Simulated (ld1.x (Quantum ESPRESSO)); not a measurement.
**Building the TM potential for Ce (LDA (PZ), scalar-relativistic).**

```
Element                 : Ce (Z = 58)
Generator               : ld1.x (Quantum ESPRESSO) 7.5
Type                    : norm-conserving Troullier–Martins (Kleinman–Bylander form)
Functional              : LDA (PZ)
Relativity              : scalar-relativistic
Frozen core             : [Kr] 4d10 4f1
Valence charge          : 11
Reference configuration : 5s2 5p6 5d1 6s2 6p0
Partial waves           : 5s (bound): rc 2.00 bohr; 5p (bound): rc 1.75 bohr; 5d (bound): rc 3.30 bohr
Local potential         : all-electron potential smoothed inside 1.55 bohr (lloc = -2)
Core correction         : none
```

Occupied shells without a wave of their own: 6s. They enter only through the test configuration that unscreens the potential.

All-electron outer shells of the reference configuration (LDA (PZ), scalar-relativistic, ld1.x):

```json
{"shell": "4d", "level (eV)": "-110.44", "outermost node (bohr)": "0.31", "outermost maximum (bohr)": "0.66"}
{"shell": "5s", "level (eV)": "-40.72", "outermost node (bohr)": "0.75", "outermost maximum (bohr)": "1.37"}
{"shell": "5p", "level (eV)": "-23.30", "outermost node (bohr)": "0.81", "outermost maximum (bohr)": "1.53"}
{"shell": "4f", "level (eV)": "-5.61", "outermost node (bohr)": "–", "outermost maximum (bohr)": "0.71"}
{"shell": "6s", "level (eV)": "-3.89", "outermost node (bohr)": "1.81", "outermost maximum (bohr)": "3.68"}
{"shell": "5d", "level (eV)": "-3.18", "outermost node (bohr)": "0.92", "outermost maximum (bohr)": "2.18"}
{"shell": "6p", "level (eV)": "-1.41", "outermost node (bohr)": "2.15", "outermost maximum (bohr)": "4.90"}
```

What the tests gave:

```
Cutoffs needed      : 45 Ry and 70 Ry (the cutoffs (Ry, on a coarse ladder) from which the occupation-weighted sum of valence levels, in a spherical-Bessel basis at the reference potential, stays within 10 and 1 mRy of its value at 400 Ry)
Ghost test          : no extra level below or beside the all-electron valence levels (s, p, d, f tested) (spherical-Bessel basis up to 400 Ry, 20 bohr box)
Configuration tests : 4 of 9 tests not solved or not reliable; not counted: 5s2 5p6 5d1 6s1 6p1 (solver errors, printed error -27.7 eV); 5s2 5p6 5d1 6s0 6p2 (solver errors, printed error -23.0 eV); 5s2 5p6 5d1 6s0 6p1 (solver errors, printed error -9.1 eV); 1 more
```

The potential misses its own reference levels by up to 0.4 eV.

Generation and tests took about 8.1 s on one core of a shared server CPU.
